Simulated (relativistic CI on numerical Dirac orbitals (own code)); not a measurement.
Method of calculation: Dirac-Coulomb-Breit CI, separate exchange-only KLI orbitals for each configuration, QED by a radiative potential, unscaled Slater integrals (own radial code, finite nucleus).

CI space (outside the closed core 1s2): 2s²2p⁴, 2s2p⁵, 2p⁶, 2s²2p³3s, 2s²2p³3p, 2s²2p³3d, 2p⁵3s, 2s2p⁴3s, 2p⁵3p, 2s²2p³4s, 2s²2p³4p, 2s²2p²3s², 2p⁵3d, 2s2p⁴3p, 2s²2p³4d, 2s²2p³4f, 2s²2p²3s3p, 2s2p⁴3d, 2s²2p³5s, 2s²2p²3s3d, 2s²2p³5p, 2s²2p²3p², 2s²2p³5d, 2s²2p³5f, 2s²2p³5g, 2s²2p²3p3d, 2s²2p²3d², 2s2p³3s², 2s2p⁴4s, 2s2p³3s3p, 2s2p⁴4p, 2s2p⁴4d, 2s2p⁴4f, 2s2p³3s3d, 2s2p³3p², 2s2p³3p3d. Levels of other configurations are missing.

At this charge energies of transitions that change n are usually good to better than 1 %, and those within a shell (Δn = 0) to a few per cent.

Outline of the computed level scheme of Lv CIX. Lowest level of each configuration: 2s²2p⁴ ³P2 at 0.0 eV; 2s2p⁵ ³P°2 at 14341.1 eV; 2s²2p³3s ³P°2 at 19741.7 eV; 2s²2p³3p ³D2 at 19957.8 eV; 2s²2p³3d ³D°2 at 24109.0 eV; 2p⁶ ¹S0 at 28953.4 eV; 2s²2p³4s ³P°2 at 30748.2 eV; 2s²2p³4p ³D2 at 30832.8 eV; 2s²2p³4d ³D°2 at 32521.2 eV.

Some strong electric-dipole decays among the lowest 42 levels: 2s²2p³3d ³D°3 → 2s²2p⁴ ³P2 (1.5e+16 s⁻¹); 2s²2p³3d ¹P°1 → 2s²2p⁴ ¹S0 (9.3e+15 s⁻¹); 2s²2p³3d ³D°2 → 2s²2p⁴ ³P2 (6.6e+15 s⁻¹); 2p⁶ ¹S0 → 2s2p⁵ ¹P°1 (5.9e+15 s⁻¹); 2s²2p³4d ³D°3 → 2s²2p⁴ ³P2 (5.1e+15 s⁻¹); 2s²2p³4d ¹P°1 → 2s²2p⁴ ¹S0 (3.2e+15 s⁻¹); 2s2p⁵ ³P°0 → 2s²2p⁴ ³P1 (3.0e+15 s⁻¹); 2s2p⁵ ¹P°1 → 2s²2p⁴ ³P2 (2.5e+15 s⁻¹).

LS names give the leading component of a level, which can be under half, so a name can repeat, a term be missing and a line seem to break the LS rules.

Timing: the calculation behind this took 4.4 s of wall time on one thread (processor not recorded).
